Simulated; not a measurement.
An input meant for AlCl2(CCH) (C2HAlCl2) (charge 0, singlet).

```yaml
crystal:
  periodic: [false, false, false]
  atoms:
    - {symbol: Al, position_ang: [0.582997, 1.018136, 0.009066]}
    - {symbol: Cl, position_ang: [2.667200, 1.053767, 0.053356]}
    - {symbol: Cl, position_ang: [-0.440943, 2.834135, -0.020267]}
    - {symbol: C, position_ang: [-0.353955, -0.618122, -0.004470]}
    - {symbol: C, position_ang: [-0.960232, -1.676716, -0.014217]}
    - {symbol: H, position_ang: [-1.495058, -2.611200, -0.023468]}
basis:
  gaussian: {orbitals: def2-SVP}
total_charge: 4
hamiltonian: {xc: {name: rPW86-PBE}}
scf: {omitted_lower_state_checks: [starts]}
```

```sh
$ dft run in.yaml --threads 4 --pin off --events-out ev --progress --plain --max-ram 3916MiB
```

Output, abridged:

```
Functional definition: rPW86-PBE
957 factors; their error is unknown
mean field evaluation 1: about -33643.3762 eV, gradient 8.5e1 eV
mean field evaluation 2: about -33363.7829 eV, gradient 1.7e2 eV
mean field evaluation 4: about -33635.2542 eV, gradient 8.3e1 eV
mean field evaluation 8: about -33665.2313 eV, gradient 5.7e1 eV
mean field evaluation 16: about -33677.7116 eV, gradient 1.1e-5 eV
mean field -33677.71161140 eV, -1237.6330741461 hartree, gradient 1.1e-5 eV, S^2 0.000000; 0 other end points of the search recorded, 0 dependent functions left out
reference -33677.71170540 eV, -1237.6330776005 hartree; 28, 28 occupied and 59, 59 virtual orbitals, 957 factors
Total energy: -33677.71170540 eV, -1237.6330776005 hartree
Checks for a lower state left out: starts
```

In this input the charge is far from what the species holds (4 typed, 0 meant). Self-consistency was reached. The result belongs to that input, not to the species as meant.

Run time: the calculation behind this (6 atoms in its input) took 1.9 s on 4 threads of Arm Neoverse V2. The host was shared, and the program was a development build.
